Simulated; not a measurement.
Geometry optimisation, DFT PBE-D3(BJ), scalar-relativistic, plane waves, PAW.

Input:

```yaml
crystal:
  lattice:
    - [7.573114, 0.0, 0.0]
    - [3.786557, 6.558509, 0.0]
    - [0.0, 0.0, 16.776426]
  atoms:
    - { symbol: H, position: [0.1111111, 0.1111111, 0.0596075] }
    - { symbol: H, position: [0.4444444, 0.1111111, 0.0596075] }
    - { symbol: H, position: [0.7777778, 0.1111111, 0.0596075] }
    - { symbol: H, position: [0.1111111, 0.4444444, 0.0596075] }
    - { symbol: H, position: [0.4444444, 0.4444444, 0.0596075] }
    - { symbol: H, position: [0.7777778, 0.4444444, 0.0596075] }
    - { symbol: H, position: [0.1111111, 0.7777778, 0.0596075] }
    - { symbol: H, position: [0.4444444, 0.7777778, 0.0596075] }
    - { symbol: H, position: [0.7777778, 0.7777778, 0.0596075] }
    - { symbol: C, position: [0.1111111, 0.1111111, 0.1251757] }
    - { symbol: C, position: [0.4444444, 0.1111111, 0.1251757] }
    - { symbol: C, position: [0.7777778, 0.1111111, 0.1251757] }
    - { symbol: C, position: [0.1111111, 0.4444444, 0.1251757] }
    - { symbol: C, position: [0.4444444, 0.4444444, 0.1251757] }
    - { symbol: C, position: [0.7777778, 0.4444444, 0.1251757] }
    - { symbol: C, position: [0.1111111, 0.7777778, 0.1251757] }
    - { symbol: C, position: [0.4444444, 0.7777778, 0.1251757] }
    - { symbol: C, position: [0.7777778, 0.7777778, 0.1251757] }
    - { symbol: C, position: [-0.1111111, 0.2222222, 0.1558905] }
    - { symbol: C, position: [0.2222222, 0.2222222, 0.1558905] }
    - { symbol: C, position: [0.5555556, 0.2222222, 0.1558905] }
    - { symbol: C, position: [-0.1111111, 0.5555556, 0.1558905] }
    - { symbol: C, position: [0.2222222, 0.5555556, 0.1558905] }
    - { symbol: C, position: [0.5555556, 0.5555556, 0.1558905] }
    - { symbol: C, position: [-0.1111111, 0.8888889, 0.1558905] }
    - { symbol: C, position: [0.2222222, 0.8888889, 0.1558905] }
    - { symbol: C, position: [0.5555556, 0.8888889, 0.1558905] }
    - { symbol: C, position: [-0.1111111, 0.2222222, 0.248035] }
    - { symbol: C, position: [0.2222222, 0.2222222, 0.248035] }
    - { symbol: C, position: [0.5555556, 0.2222222, 0.248035] }
    - { symbol: C, position: [-0.1111111, 0.5555556, 0.248035] }
    - { symbol: C, position: [0.2222222, 0.5555556, 0.248035] }
    - { symbol: C, position: [0.5555556, 0.5555556, 0.248035] }
    - { symbol: C, position: [-0.1111111, 0.8888889, 0.248035] }
    - { symbol: C, position: [0.2222222, 0.8888889, 0.248035] }
    - { symbol: C, position: [0.5555556, 0.8888889, 0.248035] }
    - { symbol: C, position: [0.0, 0.0, 0.2787498] }
    - { symbol: C, position: [0.3333333, 0.0, 0.2787498] }
    - { symbol: C, position: [0.6666667, 0.0, 0.2787498] }
    - { symbol: C, position: [0.0, 0.3333333, 0.2787498] }
    - { symbol: C, position: [0.3333333, 0.3333333, 0.2787498] }
    - { symbol: C, position: [0.6666667, 0.3333333, 0.2787498] }
    - { symbol: C, position: [0.0, 0.6666667, 0.2787498] }
    - { symbol: C, position: [0.3333333, 0.6666667, 0.2787498] }
    - { symbol: C, position: [0.6666667, 0.6666667, 0.2787498] }
    - { symbol: H, position: [0.6666667, 0.0, 0.344318] }
    - { symbol: H, position: [0.0, 0.3333333, 0.344318] }
    - { symbol: H, position: [0.3333333, 0.3333333, 0.344318] }
    - { symbol: H, position: [0.6666667, 0.3333333, 0.344318] }
    - { symbol: H, position: [0.0, 0.6666667, 0.344318] }
    - { symbol: H, position: [0.3333333, 0.6666667, 0.344318] }
    - { symbol: H, position: [0.6666667, 0.6666667, 0.344318] }
    - { symbol: "N", position: [-0.0052815, 0.8368325, 0.3276279] }
    - { symbol: H, position: [0.0800697, 0.6944424, 0.3502788] }
    - { symbol: H, position: [0.0512597, 0.922113, 0.3502788] }
    - { symbol: H, position: [-0.1471738, 0.8939421, 0.3502788] }
basis:
  ecutwfc: 420.0
kpoints:
  mp_grid: { grid: [2, 2, 1] }
hamiltonian:
  xc: pbe
  dispersion: d3bj
  pseudopotentials: { kind: paw, paw: { folder: soft_1 } }
scf:
  occupations: { method: gaussian, width: 0.02 }
  lower_state_search: "off"
relax:
  f_tol: 0.03
  max_steps: 60
  adjacent_minimum: "off"
  constraints:
    - { sites: [0, 1, 2, 3, 4, 5, 6, 7, 8, 9, 10, 11, 12, 13, 14, 15, 16, 17, 18, 19, 20, 21, 22, 23, 24, 25, 26] }
output:
  write_density: true
  write_potential: true
  elf: true
  volumetric_format: npy
```

Launched with:

```bash
$ dft run input.yaml --threads 2 --pin off --max-ram 5120MiB --backend cpu --events-out ev --progress --plain --runs-dir out
```

Q: Where does it end, and by what steps?

A: It converged. The force dipped under the threshold on the way, but the program's further checks kept it going. Limits of this set-up: thin slab, slab without dipole correction. After 25 steps the energy has fallen by 23.614 eV; H55 moved furthest, 2.49 Å. The start is strongly strained (largest force component 14 eV/Å), so its close contacts needn't be bonds. Parted: C34–N53 (1.50 → 2.53 Å), C43–N53 (1.51 → 3.02 Å), H50–H54 (0.74 → 2.03 Å), N53–H55 (1.01 → 2.48 Å). Joined: C38–H55 (2.76 → 1.10 Å).

| step | energy less start (eV) | largest force component (eV/Å) | accepted |
| --- | --- | --- | --- |
| 0 | 0.0000 | 13.640 | yes |
| 1 | -6.9270 | 12.690 | yes |
| 2 | -12.0351 | 9.557 | yes |
| 3 | -15.2346 | 4.098 | yes |
| 4 | -17.1782 | 2.988 | yes |
| 5 | -18.5193 | 1.998 | yes |
| 6 | -19.5517 | 1.236 | yes |
| 7 | -20.0980 | 0.870 | yes |
| 8 | -20.4264 | 0.514 | yes |
| 9 | -20.6232 | 0.554 | yes |
| 10 | -20.7726 | 0.474 | yes |
| 11 | -20.9074 | 0.503 | yes |
| 12 | -21.0527 | 0.474 | yes |
| 13 | -21.2209 | 0.911 | yes |
| 14 | -21.5085 | 1.824 | yes |
| 15 | -22.0524 | 2.669 | yes |
| 16 | -22.7061 | 2.598 | yes |
| 17 | -23.1265 | 2.296 | yes |
| 18 | -23.4529 | 1.142 | yes |
| 19 | -23.6014 | 0.107 | yes |
| 20 | -23.6040 | 0.151 | yes |
| 21 | -23.6130 | 0.023 | yes |
| 22 | -23.6130 | 0.023 | yes |
| 23 | -23.6135 | 0.044 | yes |
| 24 | -23.6129 | 0.201 | no |
| 25 | -23.6137 | 0.026 | yes |

```xyz
56
Lattice="7.5731 0.0000 0.0000 3.7866 6.5585 0.0000 0.0000 0.0000 16.7764" Properties=species:S:1:pos:R:3
H 1.262 0.729 1.000
H 3.787 0.729 1.000
H 6.311 0.729 1.000
H 2.524 2.915 1.000
H 5.049 2.915 1.000
H 7.573 2.915 1.000
H 3.787 5.101 1.000
H 6.311 5.101 1.000
H 8.835 5.101 1.000
C 1.262 0.729 2.100
C 3.787 0.729 2.100
C 6.311 0.729 2.100
C 2.524 2.915 2.100
C 5.049 2.915 2.100
C 7.573 2.915 2.100
C 3.787 5.101 2.100
C 6.311 5.101 2.100
C 8.835 5.101 2.100
C 0.000 1.457 2.615
C 2.524 1.457 2.615
C 5.049 1.457 2.615
C 1.262 3.644 2.615
C 3.787 3.644 2.615
C 6.311 3.644 2.615
C 2.524 5.830 2.615
C 5.049 5.830 2.615
C 7.573 5.830 2.615
C 0.002 1.461 4.170
C 2.525 1.458 4.160
C 5.048 1.458 4.161
C 1.262 3.643 4.157
C 3.787 3.643 4.161
C 6.313 3.645 4.155
C 2.522 5.829 4.168
C 5.053 5.831 4.168
C 7.572 5.830 4.157
C 0.004 0.003 4.694
C 2.531 0.001 4.649
C 5.044 0.000 4.646
C 1.266 2.192 4.650
C 3.786 2.186 4.646
C 6.309 2.192 4.646
C 2.521 4.369 4.645
C 5.052 4.369 4.645
C 7.574 4.373 4.644
H 5.016 -0.006 5.752
H 1.272 2.193 5.752
H 3.784 2.185 5.754
H 6.294 2.230 5.751
H 2.502 4.346 5.751
H 5.076 4.343 5.751
H 7.573 4.373 5.751
N 3.868 6.604 6.168
H 3.819 5.662 6.552
H 6.318 6.562 5.752
H 3.064 7.102 6.549
```

Whether the end is a true minimum wasn't checked by a vibrational analysis.

Run time: 5.8 min on 2 threads of Arm Neoverse V2, with other jobs on the host, peak memory 1.7 GiB.
